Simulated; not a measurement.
Hg4+, 76 electrons, occupied as [Kr] 4d10 4f14 5s2 5p5 5d8 6s1 (not the ground configuration).

All-electron calculation, Dirac Kohn-Sham, PW91, spin-unpolarised, spherical densities, finite nucleus; open shells fill j = l - 1/2 first; Fermi nuclear charge, rms radius 5.4648 fm. Program: a radial shooting solver on a logarithmic mesh with Libxc functionals.

Energy parts (hartree):
part                       energy
total                 -19652.5668
kinetic                22656.9904
electron-nucleus      -49407.3191
Hartree                 7471.1526
exchange-correlation    -373.3906

Orbitals (lengths in bohr, moments of r in powers of bohr; r(max) is where P^2 peaks):
| orbital | occ. | eigenvalue (hartree) | r(max) | <r^4> | small-component weight |
|---|---|---|---|---|---|
| 1s1/2 | 2 | -3052.474 | 0.01022 | 3.998e-07 | 9.25e-02 |
| 2s1/2 | 2 | -542.3746 | 0.05937 | 0.00005790 | 2.13e-02 |
| 2p1/2 | 2 | -520.6664 | 0.04361 | 0.00003429 | 2.14e-02 |
| 2p3/2 | 4 | -449.0734 | 0.05110 | 0.00005384 | 1.89e-02 |
| 3s1/2 | 2 | -130.3310 | 0.1670 | 0.002100 | 7.12e-03 |
| 3p1/2 | 2 | -120.5084 | 0.1558 | 0.001826 | 7.06e-03 |
| 3p3/2 | 4 | -104.6505 | 0.1709 | 0.002546 | 6.36e-03 |
| 3d3/2 | 4 | -88.31436 | 0.1330 | 0.001682 | 6.24e-03 |
| 3d5/2 | 6 | -84.91599 | 0.1372 | 0.001858 | 6.05e-03 |
| 4s1/2 | 2 | -30.32059 | 0.3762 | 0.04680 | 2.42e-03 |
| 4p1/2 | 2 | -26.10086 | 0.3741 | 0.04973 | 2.33e-03 |
| 4p3/2 | 4 | -22.26988 | 0.4052 | 0.06855 | 2.06e-03 |
| 4d3/2 | 4 | -15.35503 | 0.3975 | 0.08094 | 1.86e-03 |
| 4d5/2 | 6 | -14.64045 | 0.4071 | 0.08914 | 1.79e-03 |
| 4f5/2 | 6 | -5.73882 | 0.3641 | 0.1508 | 1.42e-03 |
| 4f7/2 | 8 | -5.58412 | 0.3686 | 0.1594 | 1.39e-03 |
| 5s1/2 | 2 | -6.40647 | 0.8257 | 1.149 | 6.37e-04 |
| 5p1/2 | 2 | -4.99265 | 0.8682 | 1.560 | 5.56e-04 |
| 5p3/2 | 3 | -4.29037 | 0.9441 | 2.214 | 4.76e-04 |
| 5d3/2 | 4 | -2.31187 | 1.101 | 5.735 | 3.13e-04 |
| 5d5/2 | 4 | -2.22488 | 1.130 | 6.404 | 2.97e-04 |
| 6s1/2 | 1 | -1.75955 | 1.899 | 32.33 | 1.37e-04 |

The highest occupied level is 6s1/2 at -47.880 eV. The electron density at the nucleus is 2.324e+06 e/bohr^3. Summed over all electrons, <r^2> = 36.39 bohr^2, which gives a Langevin (diamagnetic) susceptibility term of -28.8 x 10^-6 cm^3/mol. The density falls to 0.001 e/bohr^3 at r = 3.33 bohr.

Cost: the calculation behind this took 0.17 s of wall time on one thread (processor not recorded).
